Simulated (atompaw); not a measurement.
# Building the PAW (atompaw) potential for lead (Pb) (PBE, scalar-relativistic).

Input for atompaw 4.2.0.5:

```
Pb 82
GGA-PBE scalarrelativistic loggrid 2001 logderivrange -12 5 426
6 6 5 4 0 0
6 0 1.5
6 1 2.5
0 0 0
c
c
c
c
c
v
c
c
c
c
v
c
c
v
v
3
2.35 2.05 1.85 2.35
y
0.05
n
y
0.3
n
y
2.45
n
y
-8.25
n
bloechl besselshape
4 0 troulliermartins
PWSCFOUT
UPFDX 0.0125d0 UPFXMIN -7.d0 UPFZMESH 82.d0
END
```

Command:

```bash
atompaw < Pb.input > Pb.log
```

The program printed (summary file):

```
[... start of the log left out ...]
         rc =    2.3573794111904536
        irc =         1489
   rc_shape =    2.0541699132602007
    rc_vloc =    1.8526411398150895
    rc_core =    2.3573794111904536
   Vloc: Norm-conserving Troullier-Martins with l= 4;e=   0.0000E+00
   Projector type: Bloechl + Gram-Schmidt ortho.
   Bessel compensation charge shape zeroed at   2.0542E+00

 Number of basis functions     8
 No.   n  nodes  l      Energy         Cp coeff         Occ
  1    6    5    0   -0.9266772E+00 -0.1974795E+02  0.1500000E+01
  2  999    6    0    0.5000000E-01 -0.8070329E+01  0.0000000E+00
  3    6    4    1   -0.2842623E+00 -0.1887261E+02  0.2500000E+01
  4  999    5    1    0.3000000E+00 -0.3581034E+01  0.0000000E+00
  5    5    2    2   -0.1620151E+01 -0.1252613E+01  0.1000000E+02
  6  999    3    2    0.2450000E+01 -0.1435325E+01  0.0000000E+00
  7    4    0    3   -0.9835719E+01  0.2994297E+02  0.1400000E+02
  8  999    1    3   -0.8250000E+01  0.2950436E+02  0.0000000E+00

 Eigenvalues of overlap operator (in the basis of projectors):
    1       -6.63262957E-02
    2        1.73334688E-03
    3        2.69081002E-01
    4        7.53836269E-01
    5        2.17980368E+00
    6        3.76105455E+00
    7        4.99967049E+00
    8        3.42376762E+03

The overlap operator has at least one negative eigenvalue!
It might be not positive definite...
Program is stopping.
This probably means that your projectors are too similar
or that your PAW basis is incomplete.
Advice: try to change your input parameters (f.i. : reference energies).
```

The run stopped because the overlap operator built from these waves and projectors is not positive definite.

The run took about 19 s on one core of a shared server CPU.
